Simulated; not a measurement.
Basis-set series for `C[SiH2]C1=C(F)C1`. Charge 0, multiplicity 1. The structure was optimised at the PBE0-D4/def2-TZVP level. It is one conformer, not always the lowest.

```json
{"functional": "PBE0-D4", "basis": "def2-SVP", "functions": "123", "energy (Eh)": "-545.20430", "HOMO (eV)": "-7.20", "LUMO (eV)": "0.03"}
{"functional": "PBE0-D4", "basis": "def2-QZVPP", "functions": "565", "energy (Eh)": "-545.62079", "HOMO (eV)": "-7.25", "LUMO (eV)": "-0.16"}
{"functional": "ωB97M-V", "basis": "def2-SVP", "functions": "123", "energy (Eh)": "-545.46980", "HOMO (eV)": "-9.37", "LUMO (eV)": "2.19"}
{"functional": "ωB97M-V", "basis": "def2-QZVPP", "functions": "565", "energy (Eh)": "-545.89662", "HOMO (eV)": "-9.45", "LUMO (eV)": "1.59"}
```

Give the rows for def2-TZVPP. (Best estimate.)

Computed: 
| functional | basis | functions | energy (Eh) | HOMO (eV) | LUMO (eV) |
| --- | --- | --- | --- | --- | --- |
| PBE0-D4 | def2-TZVPP | 295 | -545.59730 | -7.23 | -0.11 |
| ωB97M-V | def2-TZVPP | 295 | -545.87476 | -9.43 | 1.97 |

Positive LUMOs are unbound and depend on the basis.

Wall-clock times of runs on this molecule (13 atoms): PBE0-D4/def2-SVP single point, 1.4 s; B97M-V/def2-TZVPP single point, 12 s; wB97M-V/def2-TZVPP single point, 15 s; PBE0-D4/def2-TZVP vibrational analysis, 4 min. They ran on 4 threads of Arm Neoverse V2. The hosts were shared with other jobs. The program was a development build.
